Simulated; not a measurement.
Consider the ligand exchange at a B–C bond: `B/C=C/CC` + `O[Si](O)(O)O` → `BO[Si](O)(O)O` + `C=CCC`.

Program: an electronic-structure code. Geometries: PBE0-D4/def2-TZVP. ΔE: electronic, gas phase. CCSD(T)/CBS adds triple-zeta CCSD(T) − MP2 to the extrapolated MP2 energy (def2 sets, frozen cores). This one scheme is used for every species. DFT in def2-TZVPP. B3LYP here is the variant with VWN-RPA as its local correlation; programs differ in this. One conformer a species, not always the lowest.

`B/C=C/CC`:

```xyz
14

B     1.730   -0.277    2.123
C     0.747    0.452    1.212
C     0.468   -0.020   -0.016
C    -0.472    0.576   -1.001
C    -1.569   -0.401   -1.413
H     2.251   -1.282    1.728
H     1.997    0.125    3.220
H     0.243    1.368    1.520
H     0.963   -0.939   -0.334
H     0.099    0.862   -1.894
H    -0.906    1.493   -0.592
H    -1.145   -1.315   -1.836
H    -2.182   -0.684   -0.554
H    -2.223    0.044   -2.165
```

`O[Si](O)(O)O`:

Z-matrix (Å, degrees):
```
Si
O 1 1.631
O 1 1.631 2 106.4
O 1 1.631 2 106.4 3 -124.1
O 1 1.631 2 115.9 3 118.0
H 2 0.958 1 116.6 3 -36.8
H 3 0.958 1 116.6 2 160.8
H 4 0.958 1 116.6 2 36.8
H 5 0.958 1 116.6 2 81.2
```

`BO[Si](O)(O)O`:

```xyz
11

B    -0.176    0.940   -1.820
O     0.571    0.345   -0.871
Si    0.176   -0.389    0.546
O    -1.245   -1.174    0.490
O     1.259   -1.553    0.863
O     0.180    0.836    1.624
H     0.383    1.430   -2.760
H    -1.376    0.974   -1.716
H    -2.040   -0.643    0.439
H     2.175   -1.369    0.655
H     0.095    0.603    2.549
```

`C=CCC`:

Z-matrix (Å, degrees):
```
C
C 1 1.492
C 1 1.525 2 112.5
H 1 1.094 2 109.5 3 122.8
H 1 1.097 2 109.0 3 -120.9
C 2 1.325 1 125.3 3 -120.1
H 2 1.090 1 115.8 3 59.0
H 3 1.093 1 111.1 2 -58.0
H 3 1.092 1 111.2 2 -178.0
H 3 1.092 1 110.9 2 61.6
H 6 1.086 2 121.3 1 -0.7
H 6 1.084 2 121.7 1 179.5
```

Task: Is it downhill or uphill in electronic energy at CCSD(T)/CBS, and by how much? (Estimate.)

Result: Computed: Downhill: ΔE = -1.00 eV.

Task: What do these levels give: B3LYP-D4, ωB97M-V, B2PLYP, B3LYP, MP2/def2-TZVPP, CCSD/def2-TZVPP? (An estimate is asked.)

Result: the program gave: B3LYP-D4 -1.02, ωB97M-V -1.01, B2PLYP -1.01, B3LYP -1.01, MP2/def2-TZVPP -0.99, CCSD/def2-TZVPP -1.03 eV.

Largest T1 diagnostic among the species: 0.012.

In def2-TZVPP, CCSD(T) changes the Hartree–Fock value by +0.06 eV (the triples alone add +0.01 eV) and MP2 changes it by +0.08 eV.

Wall-clock times of runs on species here (9 to 14 atoms): PBE0-D4/def2-TZVPP single point (4 runs), 1.1 to 5 s each on 2 to 4 threads; B3LYP-D4/def2-TZVPP single point (4 runs), 1.8 to 8 s each on 2 to 4 threads; wB97M-V/def2-TZVPP single point (4 runs), 3.5 to 16 s each on 2 to 4 threads; PBE0-D4/def2-TZVP relaxation (4 runs), 10 to 77 s each on 2 to 4 threads; CCSD(T)/def2-TZVPP single point (4 runs), 10 s to 4.6 min each on 2 to 4 threads, plus one NVIDIA H100 GPU for one of the runs; PBE0-D4/def2-TZVP vibrational analysis (3 runs), 1.8 to 4.1 min each on 2 to 4 threads. They ran on AMD EPYC 9R45 or Arm Neoverse V1 (where recorded). Some hosts and some GPUs were shared with other jobs. The program was a development build.
